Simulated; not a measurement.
All-electron atom: Sn4+ in [Kr] 4d10. Calculated with a radial shooting solver on a logarithmic mesh with Libxc functionals: scalar-relativistic Kohn-Sham, PBE, spin-polarised, spherical densities, point nucleus.

Local quantities along the radius. ELF = 1/(1 + alpha^2) is the electron localisation function; alpha = (tau - tau_W)/tau_unif compares the Pauli kinetic energy density with that of the uniform gas (summed over spins). tau is taken from the large components.

```
   r/bohr * ELF (the largest magnitude, 0.999, reaches the edge; | marks zero)
   0.0022 |                                                      *
 0.002842 |                                                      *
 0.003701 |                                                      *
 0.004781 |                                                      *
 0.006225 |                                                      *
 0.008042 |                                                      *
  0.01047 |                                                      *
  0.01353 |                                                     *
  0.01761 |                                                    *
  0.02275 |                                               *
  0.02963 |                                *
  0.03827 |                  *
  0.04983 |                  *
  0.06437 |                              *
  0.08382 |                                        *
   0.1083 |                                      *
    0.141 |                      *
   0.1821 |                 *
   0.2371 |                                 *
   0.3063 |                                         *
   0.3989 |                               *
   0.5152 |         *
   0.6709 |                           *
   0.8667 |                                          *
    1.128 |                                     *
    1.458 |                       *
    1.898 |      *
    2.452 |*
    3.193 *
```

On this mesh the ELF has minima near r = 0.043, 0.16, 0.52 bohr, which separate the shells, and maxima near 0.095 (0.75), 0.31 (0.77), 0.87 (0.78).

Run time: the run behind this took 0.18 s on one thread (processor not recorded).
